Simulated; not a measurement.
Cl2Ge, SMILES `[Cl][Ge][Cl]` (charge 0, multiplicity 1).

Cartesian coordinates (Å):
SMILES: [Cl][Ge][Cl]
```xyz
3

Cl     1.6938    -0.4683     0.0000
Ge    -0.0013     0.9411     0.0000
Cl    -1.6926    -0.4728     0.0000
```
Charge 0, spin multiplicity 1.

Question: Give the natural occupations of the active orbitals, the CASSCF energy and the corrected energy for frozen-core SC-NEVPT2@CASSCF(2e,2o)/cc-pVTZ // B3LYP-D3(BJ)/def2-TZVP.

Answer: 
* **natural occupations**: 1.94, 0.06
* **CASSCF energy**: -2994.5546 Ha
* **corrected energy**: -2995.0695 Ha
